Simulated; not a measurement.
Q: Coulomb parameter of the 4f shell of the erbium ion Er2+ in the model configuration [Xe] 4f10.5 5d1.5, as a second difference U = [E(n + 1) + E(n - 1) - 2 E(n)] / (1)^2 with all orbitals relaxed. "Bare": the charge of the atom changes with n. "Screened": the 5d shell takes up the change at fixed total charge, which measures U(4f,4f) + U(5d,5d) - 2 U(4f,5d). Calculated with a radial shooting solver on a logarithmic mesh with Libxc functionals: scalar-relativistic Kohn-Sham, BLYP, spin-unpolarised, spherical densities, finite nucleus; Fermi nuclear charge, rms radius 5.2516 fm. Estimate both.

A: U(bare) = 17.991 eV, U(screened by 5d) = 5.611 eV, against the Slater integral F0(4f,4f) = 33.669 eV with frozen orbitals.

Run times: 5 timed runs behind this took 0.13 to 0.15 s of wall time each (median 0.14 s), on one thread (processor not recorded).
